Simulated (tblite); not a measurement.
Species: C₅H₁₁Si₂ (doublet state).
Atom-mapped SMILES: `[CH2:1][C:2](=[CH2:3])[SiH:4]1[CH2:5][SiH2:6][CH2:7]1` (hydrogens: H8, H9 on C1; H10, H11 on C3; H12 on Si4; H13, H14 on C5; H15, H16 on Si6; H17, H18 on C7)

Cartesian coordinates in Å at the GFN2-xTB level; atoms count from 1:
```
atom  x, y, z in Å
C1     2.8464   -0.2218    0.5335
C2     1.6322    0.0026   -0.0734
C3     1.5550    0.4484   -1.3747
Si4    0.0199   -0.2988    0.8755
C5    -1.2116    1.1711    0.7450
Si6   -2.4019    0.1625   -0.3697
C7    -1.2480   -1.3478   -0.1166
H8     3.7755   -0.0588    0.0114
H9     2.9104   -0.5685    1.5485
H10    0.6069    0.6236   -1.8510
H11    2.4420    0.6359   -1.9584
H12    0.3095   -0.7694    2.2366
H13   -1.6460    1.4601    1.6981
H14   -0.8119    2.0786    0.3003
H15   -3.7609    0.0007    0.1518
H16   -2.4600    0.6376   -1.7552
H17   -1.6984   -2.1494    0.4621
H18   -0.8679   -1.8002   -1.0286
```

Level: GFN2-xTB in tblite, geometry and Hessian alike; calculated harmonic values, unscaled, isolated species. Errors from tens to a few hundred cm⁻¹ against measured bands are possible. Modes of hydrogen on silicon can be 10 to 20 % off. One conformer, not necessarily the lowest. Open shells enter through the occupations alone, without spin polarisation, and single modes of such species can be off by tens of per cent.

Harmonic wavenumbers (cm⁻¹): 34.4, 51.2, 121.3, 153.2, 259.3, 356.9, 392.3, 394.0, 400.9, 438.3, 487.5, 522.6, 541.7, 602.4, 614.0, 614.7, 618.9, 682.0, 700.8, 726.9, 759.9, 762.6, 770.8, 778.0, 797.9, 913.6, 954.6, 955.0, 1039.3, 1079.3, 1088.8, 1327.6, 1361.1, 1449.1, 1465.4, 1466.5, 1474.3, 2204.7, 2225.3, 2242.4, 3007.3, 3010.6, 3018.0, 3018.4, 3081.4, 3085.9, 3128.2, 3138.6.

A = 3609, B = 1083, C = 1031 MHz; mass 127.040 u (most abundant isotopes); point group Cs, symmetry number 1; spin multiplicity 2.

Task: What is the zero-point energy?

Result: ½Σν̃ = 29159 cm⁻¹ = 348.82 kJ/mol.

Task: What is S at 350 K and 1 bar for an ideal gas of classical rigid rotors and harmonic oscillators?

Result: Translation 172.61, rotation 122.37, vibration 145.21, spin (R ln 2) 5.76: S = 445.9 J/(mol K).

Task: And Cp and H(350 K) − H(0)?

Result: Cp = 196.01 J/(mol K), of which vibrations give 162.75 (their classical limit is 48 R = 399.1); H(350 K) − H(0) = 38.81 kJ/mol without the zero-point energy, 27.17 from vibrations.

Task: How do the functions run with temperature in this model?

Result: 
```json
{"T (K)": "150", "S (J/(mol K))": "327.2", "Cp (J/(mol K))": "94.0", "H − H(0) (kJ/mol)": "9.32", "G − H(0) (kJ/mol)": "-39.76", "ln q(vib)": "3.09"}
{"T (K)": "250", "S (J/(mol K))": "388.0", "Cp (J/(mol K))": "148.9", "H − H(0) (kJ/mol)": "21.47", "G − H(0) (kJ/mol)": "-75.54", "ln q(vib)": "5.52"}
{"T (K)": "298.15", "S (J/(mol K))": "416.4", "Cp (J/(mol K))": "173.0", "H − H(0) (kJ/mol)": "29.23", "G − H(0) (kJ/mol)": "-94.91", "ln q(vib)": "6.76"}
{"T (K)": "400", "S (J/(mol K))": "473.4", "Cp (J/(mol K))": "215.3", "H − H(0) (kJ/mol)": "49.11", "G − H(0) (kJ/mol)": "-140.26", "ln q(vib)": "9.47"}
{"T (K)": "600", "S (J/(mol K))": "572.3", "Cp (J/(mol K))": "271.7", "H − H(0) (kJ/mol)": "98.27", "G − H(0) (kJ/mol)": "-245.12", "ln q(vib)": "14.81"}
{"T (K)": "900", "S (J/(mol K))": "693.1", "Cp (J/(mol K))": "323.3", "H − H(0) (kJ/mol)": "188.17", "G − H(0) (kJ/mol)": "-435.63", "ln q(vib)": "22.27"}
```

q(vib) and H(0) count from the zero-point level.

Task: What must be added to the electronic energy to get the Gibbs energy at 350 K and 1 bar?

Result: ZPE + [H(350 K) − H(0)] − T·S = 348.82 + 38.81 − 156.08 = 231.55 kJ/mol.

Task: Which modes carry the vibrational entropy at 350 K?

Result: 34.4 cm⁻¹: 24.59; 51.2 cm⁻¹: 21.29; 121.3 cm⁻¹: 14.19; 153.2 cm⁻¹: 12.30; 259.3 cm⁻¹: 8.17; 356.9 cm⁻¹: 5.84 J/(mol K); the other 42 give 58.85 together.

Task: Blend soft modes into free rotors: weight 1/[1 + (100 cm⁻¹/ν̃)⁴] for the oscillator and the rest for a rotor with moment μB/(μ + B), μ = h/(8π²ν), B = 10⁻⁴⁴ kg m². What vibrational entropy results?

Result: 131.35 J/(mol K) in place of 145.21, which changes −T·S at 350 K by +4.85 kJ/mol.

Hindered rotation and anharmonicity are outside this model. Other conformers, if any are populated, would add a mixing term that is left out.

The run took 0.77 s on one thread of an Arm Neoverse V1, shared host. The figure is for the frequency step alone.
